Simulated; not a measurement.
Harmonic frequencies (cm⁻¹) at PBE0-D4/def2-TZVP from the program: 141, 229, 375, 447, 550, 598, 732, 786, 832, 1320, 1678, 2305.

**Question.** Which molecule is it?
A. `FC1=N[SiH]1Cl`
B. `N#C[SiH](F)Cl`
C. `S[SiH](Cl)[O][GaH2]`
D. `SC#C[TeH]`

**Answer.** A.

Wall-clock times of runs on species here: PBE0-D4/def2-TZVP vibrational analysis (4 runs), 75 s to 2.6 min each. They ran on 2 to 4 threads of Arm Neoverse V1 or Arm Neoverse V2 (where recorded). Some shared hosts; development build.
